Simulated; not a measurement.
Ionisation ladder of curium, from Cm22+ to Cm43+. Each ion is in the ground configuration listed by NIST, and IE = E(next ion) - E(this ion). Method: scalar-relativistic Kohn-Sham, exchange-only LDA, spin-polarised, spherical densities, point nucleus; open shells are filled with parallel spins first (spin-orbit coupling, left out, can overturn this in heavy ions); computed with a radial shooting solver on a logarithmic mesh with Libxc functionals.

| species | configuration | E (hartree) | IE, Delta-SCF (eV) | <r> HOMO (bohr) | IE, NIST (eV) | kind | error (eV) |
|---|---|---|---|---|---|---|---|
| Cm22+ | [Xe] 4f14 5d6 | -31030.8837 | 581.90 | 0.725 | 580 | theory | +1.9 |
| Cm23+ | [Xe] 4f14 5d5 | -31009.4993 | 620.52 | 0.718 | 611 | theory | +9.5 |
| Cm24+ | [Xe] 4f14 5d4 | -30986.6957 | 651.78 | 0.712 | 657 | theory | -5.2 |
| Cm25+ | [Xe] 4f14 5d3 | -30962.7433 | 683.33 | 0.706 | 689 | theory | -5.7 |
| Cm26+ | [Xe] 4f14 5d2 | -30937.6316 | 715.12 | 0.699 | 723 | theory | -7.9 |
| Cm27+ | [Xe] 4f14 5d1 | -30911.3513 | 747.10 | 0.693 | 755 | theory | -7.9 |
| Cm28+ | [Xe] 4f14 | -30883.8958 | 926.19 | 0.635 | 910 | theory | +16.2 |
| Cm29+ | [Kr] 4d10 4f14 5s2 5p5 | -30849.8589 | 961.00 | 0.631 | 950 | theory | +11.0 |
| Cm30+ | [Kr] 4d10 4f14 5s2 5p4 | -30814.5429 | 995.55 | 0.626 | 990 | theory | +5.6 |
| Cm31+ | [Kr] 4d10 4f14 5s2 5p3 | -30777.9571 | 1039.1 | 0.623 | 1030 | theory | +9.1 |
| Cm32+ | [Kr] 4d10 4f14 5s2 5p2 | -30739.7716 | 1074.9 | 0.619 | 1140 | theory | -65.1 |
| Cm33+ | [Kr] 4d10 4f14 5s2 5p1 | -30700.2686 | 1110.5 | 0.614 | 1180 | theory | -69.5 |
| Cm34+ | [Kr] 4d10 4f14 5s2 | -30659.4578 | 1299.4 | 0.563 | 1300 | theory | -0.6 |
| Cm35+ | [Kr] 4d10 4f14 5s1 | -30611.7069 | 1341.8 | 0.560 | 1340 | theory | +1.8 |
| Cm36+ | [Kr] 4d10 4f14 | -30562.3959 | 1589.9 | 0.313 | 1480 | theory | +109.9 |
| Cm37+ | [Kr] 4d10 4f13 | -30503.9681 | 1658.5 | 0.310 | 1560 | theory | +98.5 |
| Cm38+ | [Kr] 4d10 4f12 | -30443.0203 | 1728.0 | 0.307 | 1650 | theory | +78.0 |
| Cm39+ | [Kr] 4d10 4f11 | -30379.5163 | 1798.6 | 0.304 | 1730 | theory | +68.6 |
| Cm40+ | [Kr] 4d10 4f10 | -30313.4206 | 1870.0 | 0.301 | 1810 | theory | +60.0 |
| Cm41+ | [Kr] 4d10 4f9 | -30244.6985 | 1942.4 | 0.298 | 1890 | theory | +52.4 |
| Cm42+ | [Kr] 4d10 4f8 | -30173.3162 | 2015.7 | 0.296 | 1980 | theory | +35.7 |
| Cm43+ | [Kr] 4d10 4f7 | -30099.2410 | 2108.2 | 0.292 | 2060 | theory | +48.2 |

Reference values: NIST Atomic Spectra Database (exp. = measured, semi-emp. = semi-empirical, theory = theoretical value adopted there). The ionisation energy per charge of the ion left behind rises most, in proportion, at Cm28+ ([Xe] 4f14), from 26.682 to 31.938 eV. Open shells are spherical and high-spin; term and fine-structure splittings are not resolved. Spin-orbit splitting is averaged out at the scalar-relativistic level.

Cost: 23 timed runs behind this needed 0.28 to 0.38 s of wall time each (median 0.34 s), on one thread (processor not recorded).
